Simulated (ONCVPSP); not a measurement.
Building the ONCV potential for barium (Ba) (BLYP, scalar-relativistic).

- Element: barium (Ba)
- Generator: ONCVPSP 4.0.1
- Type: optimised norm-conserving Vanderbilt (ONCV)
- Functional: BLYP
- Relativity: scalar-relativistic
- Frozen core: [Kr] 4d10
- Valence charge: 10
- Reference configuration: 5s2 5p6 6s1.5 (charge +0.5)
- Partial waves: 5s+6s: rc 2.65 bohr, ncon 4, nbas 7, qcut 5.9 1/bohr, 2 projectors; 5p: rc 2.70 bohr, ncon 4, nbas 8, qcut 6.2 1/bohr, 2 projectors, debl 2.2 Ha; d scattering state at 0.28 Ha: rc 2.45 bohr, ncon 3, nbas 6, qcut 3.7 1/bohr, 3 projectors, debl 2.2 Ha
- Local potential: polynomial inside 1.55 bohr (lpopt 5, dvloc0 6 Ha)
- Core correction: Teter function fitted to the true core (icmod 2), fcfact 0.3

In the d channel the program set the typed energies aside and used 0.050, 2.250, 4.450 Ha.

All-electron outer shells of the reference configuration (BLYP, scalar-relativistic, ld1.x):

```tsv
shell	level (eV)	outermost node (bohr)	outermost maximum (bohr)
5s	-36.13	0.80	1.47
5p	-21.15	0.86	1.67
6s	-5.25	1.96	3.95
```

(1) Estimate the cutoffs (Ha) at which the residual kinetic energy of the hardest occupied pseudo-wave falls to 1 and 0.1 mHa per electron.

(2) What does a ghost test show?

(3) Tests: 5s2 5p6 6s2; 5s2 5p6 6s1; 5s2 5p6 6s0; 5s2 5p6 5d1 6s0. Which has the largest error in its energy relative to the reference configuration, and how large is it?

## Answers

(1) 9.7 Ha and 12 Ha.

(2) No bound ghost flagged; no localised positive-energy state flagged.

(3) 5s2 5p6 5d1 6s0, with -6.3 meV (all-electron minus pseudo) on +4.02 eV.

Cost: the ONCVPSP run behind this took 5.6 s on one thread (processor not recorded).
